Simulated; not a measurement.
Start from `F[SiH2][CH2][AlH2]` and change one atom or group to get `F[SiH2]C[SiH3]`.

PBE0-D4/def2-TZVP geometries, multiplicity 1. Each molecule was computed in one conformer, which needn't be the lowest.

| property | `F[SiH2][CH2][AlH2]` |
| --- | --- |
| LUMO energy (PBE/def2-TZVPP) / eV | -2.50 |
| HOMO–LUMO gap (PBE/def2-TZVPP) / eV | 4.72 |
| HOMO–LUMO gap (PBE0/def2-TZVPP) / eV | 6.77 |
| HOMO energy (ωB97M-V/def2-TZVPP) / eV | -10.69 |
| HOMO energy (B3LYP/def2-TZVPP) / eV | -8.26 |
| size of the dipole moment (PBE/def2-TZVPP) / D | 1.36 |

(1) Give the same properties after the change, and the shifts. (Best estimate.)

Answers

(1) The program gave:
| property | `F[SiH2]C[SiH3]` | shift |
| --- | --- | --- |
| LUMO energy (PBE/def2-TZVPP) / eV | -0.67 | 1.83 |
| HOMO–LUMO gap (PBE/def2-TZVPP) / eV | 6.93 | 2.21 |
| HOMO–LUMO gap (PBE0/def2-TZVPP) / eV | 9.10 | 2.33 |
| HOMO energy (ωB97M-V/def2-TZVPP) / eV | -11.10 | -0.41 |
| HOMO energy (B3LYP/def2-TZVPP) / eV | -8.69 | -0.43 |
| size of the dipole moment (PBE/def2-TZVPP) / D | 1.77 | 0.41 |

With PBE0 the HOMO falls by 0.41 eV and the LUMO rises by 1.93 eV, so the gap widens by about 2.34 eV. PBE moves the HOMO by -0.38 eV and ωB97M-V by -0.41 eV. Dipoles are sizes alone; their direction can turn.

B3LYP here is the variant with VWN-RPA as its local correlation; programs differ in this.

Positive LUMOs are unbound, so they and the gaps depend on the basis.

Wall-clock times of runs on species here (10 to 11 atoms): PBE0-D4/def2-TZVPP single point (2 runs), 2.2 to 4.3 s each on 2 to 4 threads; B97M-V/def2-TZVPP single point, 13 s on 2 threads; PBE0-D4/def2-TZVP relaxation (2 runs), 26 to 46 s each on 2 to 4 threads; PBE0-D4/def2-TZVP vibrational analysis, 2.9 min on 2 threads. They ran on Arm Neoverse V1 or Arm Neoverse V2. The hosts were shared with other jobs. The program was a development build.
